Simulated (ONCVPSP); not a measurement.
PBEsol ONCV dataset for Cr (Z = 24), scalar-relativistic all-electron reference.

* Element: Cr
* Generator: ONCVPSP 4.0.1
* Type: optimised norm-conserving Vanderbilt (ONCV)
* Functional: PBEsol
* Relativity: scalar-relativistic
* Frozen core: [Ne]
* Valence charge: 14
* Reference configuration: 3s2 3p6 3d5 4s0.5 4p0.5
* Partial waves: 3s+4s: rc 1.60 bohr, ncon 3, nbas 6, qcut 7 1/bohr, 2 projectors; 3p+4p: rc 1.70 bohr, ncon 4, nbas 8, qcut 7.2 1/bohr, 2 projectors; 3d: rc 1.80 bohr, ncon 4, nbas 9, qcut 10 1/bohr, 2 projectors, debl 2.7 Ha
* Local potential: polynomial inside 1.50 bohr (lpopt 5, dvloc0 0 Ha)
* Core correction: Teter function fitted to the true core (icmod 2), fcfact 0.55

All-electron outer shells of the reference configuration (PBEsol, scalar-relativistic, ld1.x):

| shell | level (eV) | outermost node (bohr) | outermost maximum (bohr) |
| --- | --- | --- | --- |
| 2s | -667.00 | 0.09 | 0.24 |
| 2p | -560.95 | – | 0.20 |
| 3s | -74.50 | 0.36 | 0.78 |
| 3p | -46.07 | 0.33 | 0.80 |
| 4s | -4.51 | 1.12 | 2.71 |
| 3d | -3.64 | – | 0.84 |
| 4p | -1.37 | 1.25 | 3.85 |

What the tests gave:

| Property | Result |
| --- | --- |
| Cutoffs needed | 34 Ha and 39 Ha (the cutoffs (Ha) at which the residual kinetic energy of the hardest occupied pseudo-wave falls to 1 and 0.1 mHa per electron) |
| Ghost test | no bound ghost flagged; no localised positive-energy state flagged |
| Configuration tests | 1 of 4 tests not solved or not reliable |
| rms error of d²Exc/dni dnj | 2.29 mHa without and 0.94 mHa with the model core |

Generation and tests took about 3.5 s on one core of a shared server CPU.
